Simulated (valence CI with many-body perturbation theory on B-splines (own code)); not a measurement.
## E1 line list for Rf XXIII

Calculated by valence CI with perturbative core correlation (CI+MBPT): four valence electrons over a frozen Dirac-Fock core [Xe] 4f14 5d10, radial functions for each j: 7 s, 7 p, 7 d, 7 f, 4 g, 2 h, with the one-electron correlation potential Σ1, the two-electron term Σ2, the three-electron term Σ3, Breit, model QED; selected CI, second order for the rest, scaled by the run's own slope (own B-spline code, finite nucleus).

No measured levels were compared; by estimate terms of the open shell hold to a few per cent of their energy, and close levels can change places; configurations with another count of f electrons can be misplaced by thousands of cm⁻¹. The start configuration was taken from a lighter ion of the sequence.

Lines 201 to 250 of 532 in falling wavelength, among levels below 363050 cm⁻¹, chosen from the strongest by gf and those to the six lowest levels. Wavelengths and rates use the calculated energies, so an error of 2000 cm⁻¹ moves a line at 698.0 Å by 1.4 % and its rate by three times that or more. Electric multipoles are in the length gauge, E1 and E2 with the static RPA response of the core. Weak lines are less certain than strong ones. Lines between different terms over intervals too small for the method are left out, as are lines whose strength nearly cancels. Where a level lies close to another of its J and parity, the split of strength between their lines is uncertain. The highest levels of a list are the least certain.

Levels are named by their leading jj configuration (3d3/2^4 stands for four electrons in 3d with j = 3/2), which in mixed levels can hold well under half, so a name can repeat and another be missing. Letters in brackets count levels of one name in rising energy.

| λ vac (Å) | Upper | Lower | A (s⁻¹) | log gf | Branch % |
| --- | --- | --- | --- | --- | --- |
| 698.0 | (5f5/2 5f7/2^3) J=7 [b] | (5f5/2 5f7/2^2 6s) J=6 [d] | 6.84e+05 | -3.13 | 17.5 |
| 692.8 | (5f5/2 5f7/2^2 6s) J=3 [c] | (5f5/2 5f7/2 6s^2) J=2 | 7.41e+05 | -3.43 | 28.2 |
| 692.4 | (5f5/2 5f7/2^3) J=3 [a] | (5f5/2 5f7/2^2 6s) J=3 [b] | 1.08e+06 | -3.27 | 16.5 |
| 691.4 | (5f5/2^2 5f7/2^2) J=8 [b] | (5f5/2^2 5f7/2 6s) J=7 [b] | 6.08e+05 | -3.13 | 39.2 |
| 690.1 | (5f5/2^2 5f7/2^2) J=4 [d] | (5f5/2 5f7/2^2 6s) J=5 [a] | 5.50e+05 | -3.45 | 7.0 |
| 690.0 | (5f5/2^2 5f7/2^2) J=8 [c] | (5f5/2 5f7/2^2 6s) J=7 [b] | 2.97e+06 | -2.44 | 26.8 |
| 689.6 | (5f5/2^2 5f7/2 6s) J=3 [c] | (5f5/2^2 6s^2) J=2 | 2.58e+05 | -3.89 | 38.2 |
| 688.7 | (5f7/2^3 6s) J=6 | (5f7/2^2 6s^2) J=6 | 6.47e+05 | -3.22 | 40.7 |
| 685.9 | (5f5/2^2 5f7/2^2) J=2 [e] | (5f5/2 5f7/2^2 6s) J=2 [a] | 9.09e+05 | -3.49 | 7.8 |
| 685.2 | (5f5/2 5f7/2^2 6s) J=5 [b] | (5f5/2 5f7/2 6s^2) J=4 | 5.84e+05 | -3.34 | 80.4 |
| 680.7 | (5f5/2 5f7/2^3) J=3 [b] | (5f5/2 5f7/2^2 6s) J=2 [d] | 1.27e+06 | -3.21 | 14.3 |
| 680.0 | (5f5/2 5f7/2^3) J=6 [a] | (5f5/2 5f7/2^2 6s) J=6 [c] | 3.38e+05 | -3.52 | 7.0 |
| 678.3 | (5f5/2^2 5f7/2^2) J=7 [c] | (5f5/2 5f7/2^2 6s) J=7 [b] | 4.89e+05 | -3.30 | 5.3 |
| 678.2 | (5f5/2 5f7/2^2 6s) J=6 [b] | (5f5/2 5f7/2 6s^2) J=5 | 1.91e+05 | -3.77 | 45.8 |
| 676.6 | (5f5/2^2 5f7/2 6s) J=4 [b] | (5f5/2^2 6s^2) J=4 | 2.23e+05 | -3.86 | 52.9 |
| 676.4 | (5f5/2^2 5f7/2^2) J=1 [b] | (5f5/2 5f7/2^2 6s) J=2 [c] | 2.14e+06 | -3.36 | 7.7 |
| 675.9 | (5f5/2^2 5f7/2^2) J=5 [f] | (5f5/2 5f7/2^2 6s) J=6 [c] | 1.29e+06 | -3.01 | 9.0 |
| 674.4 | (5f5/2 5f7/2^3) J=5 [c] | (5f7/2^3 6s) J=5 [a] | 4.74e+05 | -3.45 | 2.2 |
| 666.3 | (5f5/2^2 5f7/2^2) J=5 [d] | (5f5/2^2 5f7/2 6s) J=4 [d] | 1.76e+06 | -2.89 | 23.5 |
| 665.8 | (5f5/2 5f7/2^2 6s) J=3 [b] | (5f5/2 5f7/2 6s^2) J=3 | 9.93e+04 | -4.34 | 9.3 |
| 665.2 | (5f5/2 5f7/2^2 6s) J=3 [b] | (5f5/2 5f7/2 6s^2) J=4 | 2.05e+05 | -4.02 | 19.1 |
| 664.3 | (5f5/2^2 5f7/2^2) J=5 [e] | (5f5/2 5f7/2^2 6s) J=5 [a] | 4.56e+05 | -3.48 | 3.6 |
| 660.7 | (5f5/2^3 5f7/2) J=6 [b] | (5f5/2^2 5f7/2 6s) J=6 [b] | 4.15e+05 | -3.45 | 9.4 |
| 660.4 | (5f5/2^2 5f7/2^2) J=5 [f] | (5f5/2 5f7/2^2 6s) J=4 [c] | 4.90e+05 | -3.45 | 3.4 |
| 660.4 | (5f5/2 5f7/2^3) J=4 [b] | (5f5/2 5f7/2^2 6s) J=4 [d] | 5.29e+05 | -3.51 | 2.3 |
| 659.0 | (5f5/2^2 5f7/2^2) J=3 [e] | (5f5/2 5f7/2^2 6s) J=4 [a] | 2.17e+06 | -3.00 | 19.9 |
| 658.9 | (5f5/2^2 5f7/2^2) J=4 [c] | (5f5/2^2 5f7/2 6s) J=3 [d] | 9.77e+05 | -3.24 | 11.7 |
| 657.6 | (5f5/2^3 5f7/2) J=4 [c] | (5f5/2^2 5f7/2 6s) J=5 [b] | 1.21e+06 | -3.15 | 21.1 |
| 656.2 | (5f5/2^3 5f7/2) J=2 [a] | (5f5/2^3 6s) J=1 | 1.18e+06 | -3.42 | 39.4 |
| 655.7 | (5f5/2 5f7/2^2 6s) J=1 [b] | (5f5/2^2 6s^2) J=0 | 6.50e+05 | -3.90 | 30.3 |
| 655.2 | (5f5/2^2 5f7/2^2) J=3 [b] | (5f5/2^2 5f7/2 6s) J=4 [b] | 2.45e+06 | -2.96 | 34.9 |
| 653.4 | (5f5/2^2 5f7/2^2) J=6 [e] | (5f5/2 5f7/2^2 6s) J=6 [c] | 3.74e+05 | -3.51 | 4.8 |
| 648.8 | (5f5/2^2 5f7/2^2) J=5 [f] | (5f5/2 5f7/2^2 6s) J=4 [b] | 8.94e+05 | -3.21 | 6.2 |
| 646.3 | (5f5/2 5f7/2^2 6s) J=2 [b] | (5f5/2 5f7/2 6s^2) J=3 | 4.42e+05 | -3.86 | 18.1 |
| 645.8 | (5f5/2 5f7/2^3) J=6 [c] | (5f5/2 5f7/2^2 6s) J=5 [d] | 5.96e+05 | -3.32 | 9.8 |
| 645.4 | (5f5/2^2 5f7/2 6s) J=3 [d] | (5f5/2^2 6s^2) J=2 | 3.89e+05 | -3.77 | 52.3 |
| 642.2 | (5f5/2^2 5f7/2^2) J=8 [c] | (5f5/2 5f7/2^2 6s) J=8 [a] | 9.40e+05 | -3.01 | 8.5 |
| 642.1 | (5f7/2^3 6s) J=5 [b] | (5f7/2^2 6s^2) J=6 | 1.00e+06 | -3.17 | 24.8 |
| 638.6 | (5f5/2^2 5f7/2^2) J=6 [e] | (5f5/2 5f7/2^2 6s) J=5 [b] | 5.03e+05 | -3.40 | 6.5 |
| 638.4 | (5f5/2 5f7/2^2 6s) J=6 [c] | (5f5/2 5f7/2 6s^2) J=5 | 1.49e+06 | -2.93 | 87.9 |
| 636.4 | (5f5/2 5f7/2^2 6s) J=4 [d] | (5f5/2 5f7/2 6s^2) J=3 | 2.56e+05 | -3.85 | 21.5 |
| 636.3 | (5f5/2^2 5f7/2^2) J=5 [b] | (5f5/2^2 5f7/2 6s) J=5 [b] | 4.70e+05 | -3.50 | 14.0 |
| 636.2 | (5f5/2 5f7/2^3) J=4 [b] | (5f5/2 5f7/2^2 6s) J=5 [c] | 7.04e+05 | -3.41 | 3.0 |
| 636.0 | (5f5/2 5f7/2^3) J=6 [b] | (5f5/2 5f7/2^2 6s) J=7 [c] | 9.34e+05 | -3.13 | 13.5 |
| 635.9 | (5f5/2 5f7/2^2 6s) J=4 [d] | (5f5/2 5f7/2 6s^2) J=4 | 3.50e+05 | -3.72 | 29.4 |
| 633.0 | (5f7/2^3 6s) J=3 [a] | (5f7/2^2 6s^2) J=4 | 1.05e+06 | -3.35 | 18.9 |
| 632.0 | (5f5/2^2 5f7/2^2) J=7 [c] | (5f5/2 5f7/2^2 6s) J=8 [a] | 7.63e+05 | -3.16 | 8.3 |
| 631.6 | (5f5/2^2 5f7/2 6s) J=1 [c] | (5f5/2^2 6s^2) J=2 | 3.17e+06 | -3.25 | 84.4 |
| 630.2 | (5f5/2 5f7/2^2 6s) J=2 [c] | (5f5/2 5f7/2 6s^2) J=3 | 7.03e+05 | -3.68 | 22.7 |
| 630.2 | (5f5/2 5f7/2^2 6s) J=5 [c] | (5f5/2 5f7/2 6s^2) J=5 | 6.55e+05 | -3.37 | 49.9 |

Run time: the run behind this took 6.7 min of wall time on one thread of Intel Xeon at 2.3 GHz. The host was shared with other jobs.
